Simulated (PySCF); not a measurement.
Species: [OsCp(C5H4COOH)]+, C11H10O2Os (charge +1 and doublet state).
Bonds: Os1–C2, Os1–C3, Os1–C4, Os1–C5, Os1–C6, Os1–C12, Os1–C16, Os1–C17, Os1–C18, Os1–C19, C2–C3, C2–C6, C3–C4, C4–C5, C5–C6, C12–C13, C12–C16, C12–C19, C13–O14, C13–O15, C16–C17, C17–C18, C18–C19. Hydrogens: H7 on C2; H8 on C3; H9 on C4; H10 on C5; H11 on C6; H20 on O15; H21 on C16; H22 on C17; H23 on C18; H24 on C19.

Theory: PBE0-D3(BJ)/def2-SVP geometry optimisation, gas phase, def2 core potentials past Kr in PySCF.

Question: List the bond lengths, angles and torsions at this level.

Answer: 
| bond | length (bohr) |
| --- | --- |
| Os1–C2 | 4.159 |
| Os1–C3 | 4.180 |
| Os1–C4 | 4.260 |
| Os1–C5 | 4.292 |
| Os1–C6 | 4.227 |
| Os1–C12 | 4.125 |
| Os1–C16 | 4.176 |
| Os1–C17 | 4.289 |
| Os1–C18 | 4.316 |
| Os1–C19 | 4.220 |
| C2–C3, C2–C6 | 2.710 |
| C2–H7 and 4 like bonds | 2.059 |
| C3–C4, C4–C5, C5–C6 | 2.692 |
| C12–C13 | 2.815 |
| C12–C16, C12–C19 | 2.717 |
| C13–O14 | 2.266 |
| C13–O15 | 2.510 |
| O15–H20 | 1.836 |
| C16–C17, C18–C19 | 2.690 |
| C16–H21, C19–H24 | 2.058 |
| C17–C18 | 2.690 |
| C17–H22, C18–H23 | 2.060 |

Bonds in one row agree within 0.02 bohr and their mean is given. A selection of angles:
| angle | degrees |
| --- | --- |
| C2–Os1–C3 | 38.0 |
| C2–Os1–C4 | 62.6 |
| C2–Os1–C5 | 62.2 |
| C2–Os1–C12 | 176.7 |
| C2–Os1–C16 | 139.3 |
| C2–Os1–C17 | 116.9 |
| C2–Os1–C18 | 119.5 |
| C2–Os1–C19 | 145.0 |
| C3–Os1–C12 | 139.1 |
| C3–Os1–C16 | 115.2 |
| C3–Os1–C18 | 145.5 |
| C3–Os1–C19 | 176.9 |
| C4–Os1–C12 | 116.0 |
| C4–Os1–C16 | 118.2 |
| C4–Os1–C18 | 177.2 |
| C4–Os1–C19 | 140.5 |
| C5–Os1–C12 | 118.6 |
| C5–Os1–C18 | 141.8 |
| C6–Os1–C12 | 144.8 |
| C6–Os1–C19 | 119.0 |
| C12–Os1–C16 | 38.2 |
| C12–Os1–C17 | 62.4 |
| C16–Os1–C17 | 37.0 |
| C16–Os1–C18 | 61.8 |
| C16–Os1–C19 | 63.1 |
| C17–Os1–C18 | 36.4 |
| Os1–C2–C3 | 71.4 |
| Os1–C2–C6 | 72.5 |
| C3–C2–C6 | 107.6 |
| Os1–C4–C3 | 69.8 |
| Os1–C12–C13 | 121.4 |
| Os1–C12–C16 | 71.9 |
| Os1–C12–C19 | 72.9 |
| C13–C12–C16 | 123.5 |
| C13–C12–C19 | 128.5 |
| C16–C12–C19 | 108.0 |
| C12–C13–O14 | 122.8 |
| C12–C13–O15 | 111.7 |
| O14–C13–O15 | 125.5 |
| Os1–C16–C12 | 69.9 |
| Os1–C16–C17 | 73.8 |
| C12–C16–C17 | 107.5 |
| Os1–C17–C16 | 69.2 |
| Os1–C17–C18 | 72.3 |
| H20–O15–C13 | 108.2 |

Torsions: C2–Os1–C4–C3 -38° (synclinal); C2–Os1–C5–C4 -81° (synclinal); C2–Os1–C16–C12 177° (antiperiplanar); C2–Os1–C17–C16 138° (anticlinal); C2–Os1–C18–C17 96° (anticlinal); C2–Os1–C19–C12 178° (antiperiplanar); Os1–C12–C13–O14 -83° (synclinal); H20–O15–C13–C12 179° (antiperiplanar). The mirror-image conformer, all signs reversed, is as good.

The C–Os distances run from 2.183 Å (Os1–C12) to 2.284 Å (Os1–C18), a spread of 0.101 Å. The 11 C–C bonds span 1.423 Å (C4–C5) to 1.489 Å (C12–C13), a spread of 0.066 Å. C13 (carbon bonded to C and 2 O) is planar (angles 125.5°, 122.8° and 111.7°, sum 360.0°, 0.00 Å off the plane of its three neighbours). Of the pairs four or more bonds apart, O15···H24 is among the closest relative to their van der Waals radii: 2.75 Å, 101 % of the sum of Bondi's values. Os1 (osmium bonded to 10 C) has angles from 36.4° to 177.7°. The C–O distances run from 1.199 Å (C13–O14) to 1.328 Å (C13–O15), a spread of 0.129 Å.

Point group: C1 (no symmetry element, even within 0.4 Å). Stationary, but not proved a minimum. ⟨S²⟩ = 0.755 (exact for a doublet: 0.75).

On one thread of an Arm Neoverse N1, on a shared host, this took 51 min and 1.7 GiB of memory at its peak. These figures are those of the optimisation.

Caution for open-shell metal species: one SCF solution and one stationary point were followed, and a lower state or a bent or distorted shape isn't ruled out.
